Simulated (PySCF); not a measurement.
C4H5FO2, SMILES C[C@H]1OC=C(F)O1. Atoms are numbered in the order given.

```xyz
12

C     -2.1565     0.0947    -0.1208
C     -0.9351    -0.5760     0.4837
O     -0.2401    -1.3690    -0.4928
C      0.8476    -0.5858    -0.8784
C      0.9696     0.4362    -0.0121
F      1.8503     1.4136     0.0737
O      0.0064     0.4204     0.9576
H     -1.8523     0.7352    -0.9720
H     -2.8613    -0.6765    -0.4874
H     -2.6666     0.7190     0.6383
H     -1.1978    -1.2282     1.3444
H      1.4413    -0.8971    -1.7405
```

Geometry optimised at PBE-D3(BJ)/def2-SVP. The structure was generated by enumeration; whether it is a known compound was not checked. The values are those of a single conformer.

The numbers are results of PySCF with HF/def2-TZVP, not measurements.

ESP charges are fitted to the potential on shells at 1.4 to 2.0 van der Waals radii. Atomic charges (e):

| atom | IAO | Mulliken | meta-Löwdin | ESP fit | Löwdin |
|---|---|---|---|---|---|
| C1 | -0.38 | -0.35 | -0.29 | -0.47 | -0.26 |
| C2 | 0.37 | 0.40 | … | 0.41 | -0.28 |
| O3 | -0.45 | -0.39 | -0.44 | -0.27 | 0.15 |
| C4 | -0.05 | -0.06 | -0.02 | -0.38 | -0.25 |
| C5 | 0.52 | 0.39 | 0.50 | 0.44 | -0.37 |
| F6 | -0.29 | -0.24 | … | -0.17 | 0.18 |
| O7 | -0.44 | -0.38 | … | -0.34 | 0.19 |
| H8 | 0.13 | 0.12 | … | 0.16 | 0.13 |
| H9 | 0.13 | 0.12 | … | 0.14 | 0.12 |
| H10 | 0.13 | 0.12 | … | 0.14 | 0.12 |
| H11 | 0.14 | 0.10 | … | 0.08 | 0.13 |
| H12 | 0.18 | 0.16 | 0.14 | 0.27 | 0.14 |

Q: Fill in the missing entries. (An estimate is asked for; the answer gives what the named calculation found.)

A: 
- C2, meta-Löwdin: 0.40
- F6, meta-Löwdin: -0.28
- O7, meta-Löwdin: -0.44
- H8, meta-Löwdin: 0.11
- H9, meta-Löwdin: 0.11
- H10, meta-Löwdin: 0.10
- H11, meta-Löwdin: 0.11

Q: Give the Mayer and Wiberg (Löwdin basis) orders of the bonds. (An estimate is asked for; the answer gives what the named calculation found.)

A: 
```tsv
bond	Mayer	Wiberg
C1–C2	1.00	1.27
C2–O3	0.91	1.36
O3–C4	0.95	1.45
C4–C5	1.94	1.97
C5–F6	1.02	1.76
C2–O7	0.87	1.30
C5–O7	1.06	1.53
C1–H8	0.97	0.90
C1–H9	0.98	0.90
C1–H10	0.98	0.90
C2–H11	0.98	0.86
C4–H12	0.96	0.88
```
